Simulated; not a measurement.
# A correction line for wB97X-V/def2-TZVPP: vertical ionisation energy

The vertical ionisation energy (cation less neutral) in eV of 8 molecular compounds of Sn: x at wB97X-V/def2-TZVPP, y at CCSD(T)/def2-TZVPP. Shapes, held fixed at every level: PBE0-D4/def2-TZVP. Flexible molecules stand in one conformer, not always the lowest. Programs: an electronic-structure code.

| molecule | x (eV) | y (eV) |
| --- | --- | --- |
| Sn(CH3)Cl | 8.83 | 8.80 |
| CH3ClSSn (SMILES C[S][Sn][Cl]) | 9.18 | ? |
| Sn(NH2)Br | 9.53 | 9.64 |
| Sn(NH2)Cl | 9.76 | 9.71 |
| Sn(SH)F | 9.76 | 9.85 |
| Sn(NH2)F | 9.80 | 9.75 |
| SnBrF (SMILES [F][Sn][Br]) | 10.31 | 10.24 |
| SnClF (SMILES [F][Sn][Cl]) | 10.65 | 10.59 |

Q: Fit y = c + s·x to the known rows and predict y for CH3ClSSn.

A: 
1. Means of the 7 rows: x = 9.8057, y = 9.797.
2. Σ(Δx)² = 1.9994, Σ(Δx·Δy) = 1.9108, so the slope is 1.9108/1.9994 = 0.95569.
3. Intercept: 9.797 − (0.95569) × 9.8057 = 0.426. The largest residual of the fit is 0.11.
4. CH3ClSSn: 0.426 + 0.95569 × 9.18 = 9.20 eV.

CCSD(T)/def2-TZVPP gives 9.15 eV, so the prediction is off by +0.05 eV, within the largest residual. Uncorrected, wB97X-V/def2-TZVPP misses CH3ClSSn by +0.03 eV, and the other rows by 0.07 on average. The line makes this one worse. Left out in turn, the other rows are missed by 0.08 eV on average, worse than no correction. Cations run unrestricted. For atoms past krypton def2 sets carry core potentials with scalar relativity. Relativity is left out for Br. Outer-core shells of Br, Sn are correlated, in sets that cover them unevenly.

Wall times with 3 to 7 atoms in the input: wB97X-V/def2-TZVPP single point (8 runs), 1.3 to 16 s each on 2 to 4 threads; CCSD(T)/def2-TZVPP single point (8 runs), 4.7 to 20 s each on 2 to 4 threads, plus one NVIDIA H100 GPU for 2 of the runs. They ran on 2 to 4 threads of various AMD EPYC and Arm Neoverse processors (where recorded), plus one NVIDIA H100 GPU for 2 of the runs. This isn't a like-for-like benchmark. Some hosts and some GPUs were shared, and the program was a development build.
